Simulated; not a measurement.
The numbers below are computed, except where a source is named.
Problem. Isoelectronic series with 50 electrons, each ion in its NIST ground configuration. Code: a radial shooting solver on a logarithmic mesh with Libxc functionals. Model: Dirac Kohn-Sham, PBE, spin-unpolarised, spherical densities, point nucleus; open shells are shared between the two j in proportion to 2j + 1. Total energies (hartree) and orbital eigenvalues (eV):

ion    configuration  E (hartree)      4f7/2      4f5/2      4d5/2      4d3/2
Es49+  [Kr] 4d10 4f4  -32420.3772  -2567.460  -2591.108  -2933.932  -3010.989
Md51+  [Kr] 4d10 4f4  -34096.5058  -2762.284  -2788.800  -3142.811  -3228.416
No52+  [Kr] 4d10 4f4  -34958.5157  -2862.219  -2890.259  -3249.864  -3340.004
Lr53+  [Kr] 4d10 4f4  -35837.0774  -2963.832  -2993.461  -3358.659  -3453.515

Estimate the row of Fm50+ ([Kr] 4d10 4f4).

Solution. E (hartree) -33250.5994; 4f7/2 -2664.031; 4f5/2 -2689.083; 4d5/2 -3037.500; 4d3/2 -3118.746.

Cost: 5 timed runs behind this needed 0.18 to 0.19 s of wall time each (median 0.18 s), on one thread (processor not recorded).
